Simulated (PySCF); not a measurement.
A side-by-side comparison of computed properties.

First species: C₂H₆BClO.
Cartesian coordinates in Å at the PBE0-D3(BJ)/def2-SVP level; atoms count from 1:
```xyz
11
C2H6BClO angstrom
C     -0.762    2.731    0.701
O     -1.535    3.902    0.760
B     -2.874    3.934    0.853
C     -3.821    2.683    0.920
Cl    -3.570    5.567    0.941
H     -0.467    2.527   -0.340
H      0.151    2.886    1.294
H     -1.294    1.852    1.097
H     -3.901    2.351    1.971
H     -4.838    2.928    0.587
H     -3.453    1.824    0.339
```

Second species: RuCp(CO)2(SiF3), C7H5F3O2RuSi (singlet state).
SMILES: `[O+]#[C-]->[Ru+]1234(<-[C-]#[O+])(<-[cH]5[cH]->1[cH]->2[cH-]->3[cH]->45)[Si](F)(F)F`

Levels: PBE0/def2-SVPD for HOMO energy, LUMO energy, HOMO–LUMO gap and static isotropic polarisability; TDDFT PBE0/def2-SVPD for lowest singlet excitation; TDA PBE0/def2-SVPD for lowest triplet excitation (Tamm–Dancoff). Geometries: PBE0-D3(BJ)/def2-SVP. Each structure is a single optimised conformer of the isolated species (atoms past krypton carry core potentials, spin–orbit coupling is left out). Electronic properties by PySCF.

The conformers computed, where there is a choice (atom-mapped SMILES and torsion angles):
- `[CH3:1][O:2][B:3]([CH3:4])[Cl:5]`: C1–O2–B3–C4 0°

Values for the first species:

* HOMO energy: -8.62 eV
* LUMO energy: 0.04 eV
* HOMO–LUMO gap: 8.66 eV
* Lowest singlet excitation: 6.99 eV
* Lowest triplet excitation (Tamm–Dancoff): 6.66 eV
* Static isotropic polarisability: 57.8 au

Q: Estimate the same properties for the second species, and the change in each.

A: 
```csv
property,first,second,second less first
HOMO energy,-8.62 eV,-7.53 eV,+1.09 eV
LUMO energy,0.04 eV,-1.38 eV,-1.42 eV
HOMO–LUMO gap,8.66 eV,6.15 eV,-2.51 eV
lowest singlet excitation,6.99 eV,4.53 eV,-2.46 eV
lowest triplet excitation (Tamm–Dancoff),6.66 eV,4.18 eV,-2.48 eV
static isotropic polarisability,57.8 au,131.2 au,+73.4 au
```

On the first: S1 lies 1.67 eV below the HOMO–LUMO gap; its leading configuration is HOMO→LUMO, weight 0.92. The principal polarisabilities are 46.3, 57.1 and 70.0 au; their mean is the isotropic value.

On the second: The polarisability is 19.44 Å³ as a volume (1 au = 0.148185 Å³). S1 lies 1.62 eV below the HOMO–LUMO gap; its leading configuration is HOMO→LUMO, weight 0.94. Atoms past krypton carry effective core potentials; spin–orbit coupling is left out.

Timing: of two timed runs behind this (TDDFT PBE0/def2-SVPD; inputs of 11 to 19 atoms), the shorter took 74 s of wall time and the longer 97 s, on 1 to 2 threads of AMD EPYC 9R45 (where recorded). Some hosts were shared with other jobs, which can slow a run.
